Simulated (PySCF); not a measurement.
Isomers of C6H8Ge. Theory: PBE0-D3(BJ)/def2-SVP geometry optimisation, gas phase in PySCF 2.14.0. One conformer each; no zero-point energy, no entropy. No frequencies were run at this level. Point groups hold within 0.08 Å.

Question: Order them by energy at this level, lowest first, and give relative energies in kJ/mol.
A. `C#[C][Ge@H]([CH3])[C]#CC`
B. `[GeH3][c]1ccccc1` (phenylgermane)
C. `[CH2:1]=[CH:2][C:3]1=[CH:4][GeH2:5][CH:6]=[CH:7]1` with C1–C2–C3–C4 177°
D. `C#CC1=C[CH2][GeH2][CH2]1`
E. Ge(CCH)2Me2, `C#[C][Ge]([CH3])([CH3])[C]#C`
F. `C#C[C@H]1C=C[CH2][GeH2]1`

Answer: B (0.0), C (162.0), D (214.5), F (236.6), A (321.6), E (325.2).

Neighbours about 10 kJ/mol apart or less (C#[C][Ge@H]([CH3])[C]#CC and C#[C][Ge]([CH3])([CH3])[C]#C) can change places with a better method, another conformer or zero-point energy.

| SMILES | E (Eh) | E rel (kJ/mol) | dipole (D) | point group | A, B, C (MHz) |
| --- | --- | --- | --- | --- | --- |
| [GeH3][c]1ccccc1 | -2309.48782 | 0.0 | 0.75 | near Cs | 5332, 944.5, 810.4 |
| C=CC1=[CH][GeH2][CH]=C1 | -2309.42613 | 162.0 | 0.41 | near Cs | 5526, 1016, 867.8 |
| C#CC1=C[CH2][GeH2][CH2]1 | -2309.40611 | 214.5 | 0.56 | Cs | 5008, 1011, 859.4 |
| C#C[C@H]1C=C[CH2][GeH2]1 | -2309.39769 | 236.6 | 1.13 | C1 | 2761, 1584, 1119 |
| C#[C][Ge@H]([CH3])[C]#CC | -2309.36531 | 321.6 | 1.20 | C1 | 2733, 1018, 811.3 |
| C#[C][Ge]([CH3])([CH3])[C]#C | -2309.36397 | 325.2 | 0.80 | – | 2126, 1558, 1299 |

Cost: 6 timed runs behind this (PBE0-D3(BJ)/def2-SVP geometry optimisation; inputs of 15 atoms) needed 71 s to 2.5 min of wall time each (median 88 s), on one thread of various Arm Neoverse and Intel Xeon processors (where recorded). Some hosts were shared, so the times are rough.
